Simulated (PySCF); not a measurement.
Field gradients from PBE0/pcSseg-1 densities (PySCF, non-relativistic) at GFN2-xTB geometries, isolated species, one conformer each; χzz is the principal value of largest magnitude, with Q(14N) = 0.02044 b, Q(17O) = −0.0256 b. Where η is near 1, a small change in the tensor can flip the sign of χzz. GFN2-xTB bond lengths can be off by several hundredths of an ångström, more for odd bonds, and the gradients follow them. With so small a basis the couplings can be 20 % off.

(1) Rank these 14N sites by the size of the quadrupole coupling, smallest first.
A. The pyrrole-type nitrogen of `CCn1cpc(Cl)c1`
B. The silicon-bound nitrogen of `C#C[SiH2]NC/C=C/C(F)F`
C. N1 (nitrogen bonded to P and 2 H) in `[NH2:1][P:2]1(=[N:3][SiH3:4])[CH2:5][CH2:6][O:7][CH2:8][CH2:9]1`
D. The silicon-bound nitrogen of `C#CC#C[Si](N)(N)O[SiH3]`
E. The imine nitrogen of `[H]/N=C(\C)CC(Cl)(Cl)Cl`
F. N9 (cyano nitrogen) in `[N:1]#[C:2][CH2:3][CH2:4][O:5][Si@H:6]([SiH3:7])[C:8]#[N:9]`

(2) These 17O couplings (χzz in MHz, η) are listed in rising order: (-11.84, 0.98); (-10.32, 0.35); (-6.588, 0.09); (-4.592, 0.09). Assign them to: O1 (phosphoryl oxygen) in `[O:1]=[P:2]([OH:3])([OH:4])[c:5]1[cH:6][cH:7][cH:8][cH:9][n:10]1`; the siloxane oxygen of `C#CC#C[Si](N)(N)O[SiH3]`; the silyl ether oxygen of `N#CCCO[Si@H]([SiH3])C#N`; the cyclic ether oxygen of `NP1(=N[SiH3])CCOCC1`.

Results:

(1) A (2.596 MHz), D (4.250 MHz), C (4.599 MHz), E (4.943 MHz), B (5.232 MHz), F (5.603 MHz).

(2) -11.84 MHz, η 0.98: the cyclic ether oxygen of `NP1(=N[SiH3])CCOCC1`; -10.32 MHz, η 0.35: the silyl ether oxygen of `N#CCCO[Si@H]([SiH3])C#N`; -6.588 MHz, η 0.09: the siloxane oxygen of `C#CC#C[Si](N)(N)O[SiH3]`; -4.592 MHz, η 0.09: O1 (phosphoryl oxygen) in `[O:1]=[P:2]([OH:3])([OH:4])[c:5]1[cH:6][cH:7][cH:8][cH:9][n:10]1`.

All sites together:

```tsv
nucleus	site	Vzz (au)	η	χzz (MHz)
14N	the pyrrole-type nitrogen of CCn1cpc(Cl)c1	-0.541	0.18	-2.596
14N	the silicon-bound nitrogen of C#C[SiH2]NC/C=C/C(F)F	-1.089	0.32	-5.232
14N	N1 (nitrogen bonded to P and 2 H) in [NH2:1][P:2]1(=[N:3][SiH3:4])[CH2:5][CH2:6][O:7][CH2:8][CH2:9]1	-0.958	0.09	-4.599
14N	the imine nitrogen of [H]/N=C(\C)CC(Cl)(Cl)Cl	-1.029	0.35	-4.943
14N	the silicon-bound nitrogen of C#CC#C[Si](N)(N)O[SiH3]	-0.885	0.34	-4.250
14N	N9 (cyano nitrogen) in [N:1]#[C:2][CH2:3][CH2:4][O:5][Si@H:6]([SiH3:7])[C:8]#[N:9]	-1.167	0.09	-5.603
17O	O1 (phosphoryl oxygen) in [O:1]=[P:2]([OH:3])([OH:4])[c:5]1[cH:6][cH:7][cH:8][cH:9][n:10]1	0.763	0.09	-4.592
17O	the siloxane oxygen of C#CC#C[Si](N)(N)O[SiH3]	1.095	0.09	-6.588
17O	the silyl ether oxygen of N#CCCO[Si@H]([SiH3])C#N	1.715	0.35	-10.32
17O	the cyclic ether oxygen of NP1(=N[SiH3])CCOCC1	1.969	0.98	-11.84
```

Time and hardware: 7 timed runs behind this (PBE0/pcSseg-1 NMR shielding; inputs of 14 to 22 atoms) took 28 s to 2.3 min of wall time each (median 72 s), on one thread of various Arm Neoverse and Intel Xeon processors (where recorded). Some hosts were shared with other jobs.
